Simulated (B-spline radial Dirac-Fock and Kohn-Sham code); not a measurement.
The M4-N45N45 Auger spectrum of Bk⁴⁵⁺

System: berkelium as Bk⁴⁵⁺, [Kr] 4d10 4f6.

Input of the calculation (task.json; shells as n, l, electrons):

```json
{"items": [{
  "Z": 97,
  "q": 45,
  "cfg": [[1, 0, 2], [2, 0, 2], [2, 1, 6], [3, 0, 2], [3, 1, 6], [3, 2, 10], [4, 0, 2], [4, 1, 6], [4, 2, 10], [4, 3, 6]],
  "A": 247,
  "rrms": 5.8153,
  "do": ["binding", "quiet", "double"]
}]}
```

Run with: `python xray_run.py task.json out`

Model: ΔSCF Dirac-Fock with Breit, self-energy and vacuum polarisation, finite nucleus, configuration average. Program: an atomic code on a B-spline grid. The two-hole levels come from diagonalising the Coulomb interaction among the jj configurations; intensities are independent-particle Coulomb rates. Kinetic energies are from the vacuum level. Correlation and solid-state effects are left out. Open outer shells are spectators and are not coupled to the holes.

| kinetic energy (eV) | J | leading jj holes (weight) | leading LS term (weight) |
| --- | --- | --- | --- |
| 814.8 | 0 | N4N4 (1.00) | ³P0 (0.53) |
| 828.6 | 2 | N4N4 (1.00) | ³F2 (0.63) |
| 889.8 | 4 | N4N5 (1.00) | ¹G4 (0.84) |
| 890.7 | 1 | N4N5 (1.00) | ³P1 (1.00) |
| 893.1 | 2 | N4N5 (1.00) | ³P2 (0.51) |
| 898.6 | 3 | N4N5 (1.00) | ³F3 (1.00) |
| 947.4 | 0 | N5N5 (1.00) | ¹S0 (0.53) |
| 959.1 | 2 | N5N5 (1.00) | ¹D2 (0.49) |
| 964.0 | 4 | N5N5 (1.00) | ³F4 (0.84) |

The intensity is shared as follows: 889.8 eV 28.9 %, 828.6 eV 25.4 %, 898.6 eV 14.4 %, 893.1 eV 13.3 %, 890.7 eV 9.0 %, 814.8 eV 8.4 %, 959.1 eV 0.4 %, 964.0 eV 0.1 %, 947.4 eV 0.1 %.

The strongest line, by its leading LS label ¹G4, lies at 889.8 eV. The mean weight of the leading component is 1.00 in jj and 0.71 in LS coupling, so jj labels describe these levels better.
